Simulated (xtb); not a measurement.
F₃Te, charge +1, singlet, geometry from GFN2-xTB, atoms displaced at random by about 0.06 Å a coordinate; xtb with GFN2-xTB.

A correct input:

Input for xtb:
```
$ xtb mol.xyz --gfn 2 --chrg 1 --uhf 0 --ohess --json

# file mol.xyz
4

Te    -0.19582276     0.12593350     0.26293175
F     -1.28647279    -1.13218028    -0.49287521
F      0.00117746     1.21519302    -1.23034678
F      1.48476572    -0.88279682    -0.17945589
```

It converges to -16.74855 Eh.

Edit:
```diff
-$ xtb mol.xyz --gfn 2 --chrg 1 --uhf 0 --ohess --json
+$ xtb mol.xyz --gfn 3 --chrg 1 --uhf 0 --ohess --json
```

Task: What happens when this is run?

Result: --gfn 3 names no method. The program accepts it and gives the same energy as the correct input, -16.74855 Eh, so here the slip does no harm.

Edit:
```diff
-$ xtb mol.xyz --gfn 2 --chrg 1 --uhf 0 --ohess --json
+$ xtb mol.xyz --gfn 2 --chrg 1 --uhf 0 --ohess --gnf2 --json
```

Task: Predict the outcome of the edited job.

Result: An option is misspelt. The program ignores the option; the run is otherwise unchanged.

Edit:
```diff
-$ xtb mol.xyz --gfn 2 --chrg 1 --uhf 0 --ohess --json
+$ xtb mol.xyz --gfn 2 --chrg 1 --uhf 0 --hess --json
```

Task: What happens when this is run?

Result: --hess was run on a geometry that wasn't optimised. The run ends without an error, but with the wrong result: -16.74275 Eh against -16.74855 Eh for the correct input (3.63 kcal/mol). Signs: gap 4.41 eV in place of 5.13 eV; gradient norm 0.050 Eh/bohr in place of 0.000 Eh/bohr.
